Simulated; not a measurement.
All-electron atom: Ra XXXIII in [Kr] 4d10 4f10. Method: scalar-relativistic Kohn-Sham, exchange-only LDA, spin-polarised, spherical densities, point nucleus; open shells are filled with parallel spins first (spin-orbit coupling, left out, can overturn this in heavy ions); computed with a radial shooting solver on a logarithmic mesh with Libxc functionals.

Radial electron density D(r) = 4 pi r^2 rho(r):

```
   r/bohr * D(r) (the largest magnitude, 170, reaches the edge; | marks zero)
 0.001921 |            *
 0.002165 |              *
 0.002442 |                *
 0.002753 |                   *
 0.003104 |                     *
   0.0035 |                        *
 0.003977 |                           *
 0.004485 |                             *
 0.005056 |                                *
 0.005701 |                                  *
 0.006428 |                                     *
 0.007247 |                                      *
 0.008171 |                                       *
 0.009287 |                                        *
  0.01047 |                                       *
  0.01181 |                                      *
  0.01331 |                                     *
  0.01501 |                                    *
  0.01692 |                                   *
  0.01923 |                                   *
  0.02169 |                                    *
  0.02445 |                                      *
  0.02757 |                                         *
  0.03108 |                                             *
  0.03505 |                                                 *
  0.03983 |                                                     *
  0.04491 |                                                      *
  0.05063 |                                                     *
  0.05709 |                                                  *
  0.06437 |                                              *
  0.07258 |                                           *
  0.08249 |                                          *
    0.093 |                                            *
   0.1049 |                                                *
   0.1182 |                                                  *
   0.1333 |                                                  *
   0.1503 |                                              *
   0.1695 |                                        *
   0.1926 |                                *
   0.2172 |                            *
   0.2448 |                            *
   0.2761 |                              *
   0.3113 |                                *
   0.3509 |                               *
   0.3989 |                         *
   0.4497 |                  *
   0.5071 |           *
   0.5717 |     *
   0.6446 |  *
   0.7268 |*
    0.826 *
   0.9314 *
     1.05 *
    1.184 *
```

D(r) has 4 maxima, at r = 0.00936, 0.0453, 0.125, 0.314 bohr, and minima at 0.0186, 0.0805, 0.232 bohr, inside which lie 1.86, 10.97, 30.35 electrons.

The calculation behind this took 0.21 s of wall time on one thread (processor not recorded).
